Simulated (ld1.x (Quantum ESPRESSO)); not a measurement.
## Debugging a pseudopotential input (La (Z = 57), ld1.x (Quantum ESPRESSO) 7.5)

Command:

```bash
ld1.x < La.in > La.out
```

Input:

```
&input
   title='La', zed=57., rel=2, dft='PZ', iswitch=3,
   config='[Xe] 4f0 5d1 6s2 6p0', rel_dist='average',
   nld=7, rlderiv=2.40, eminld=-10.0, emaxld=5.0, deld=0.04
 /
 &inputp
   pseudotype=1, tm=.true., lloc=0,
   nlcc=.false.,
   file_pseudopw='La.UPF', file_wfcaegen='ae.wfc', file_wfcncgen='nc.wfc', file_beta='beta', file_chi='chi'
 /
4
5P  2  1   6.00   0.00  1.90  1.90  0.0
4D  3  2  10.00   0.00  1.35  1.35  0.0
4F  4  3   0.00   0.00  1.40  1.40  0.0
5S  1  0   2.00   0.00  2.20  2.20  0.0
 &test
   configts(1)='4d10 4f0 5s2 5p6 5d1 6s2 6p0'
 /
```

This is an input that runs to its end, with one change: pseudotype changed from 2 to 1. The unchanged file is no sound one. A Bessel basis up to 400 Ry misses an occupied level by 0.46 Ry, so cutoffs and ghosts were not judged. The potential misses its own reference levels by up to 0.9 eV.

How does the run end?

The program refuses the input: "ld1_readin: Generation of a FR PP with pseudotype=1 not allowed".

```
Program LD1 v.7.5

 %%%%%%%%%%%%%%%%%%%%%%%%%%%%%%%%%%%%%%%%%%%%%%%%%%%%%%%%%%%%%%%%%%%%%%%%%%%%%%
     Error in routine ld1_readin (1):
     Generation of a FR PP with pseudotype=1 not allowed
 %%%%%%%%%%%%%%%%%%%%%%%%%%%%%%%%%%%%%%%%%%%%%%%%%%%%%%%%%%%%%%%%%%%%%%%%%%%%%%

     stopping ...
```
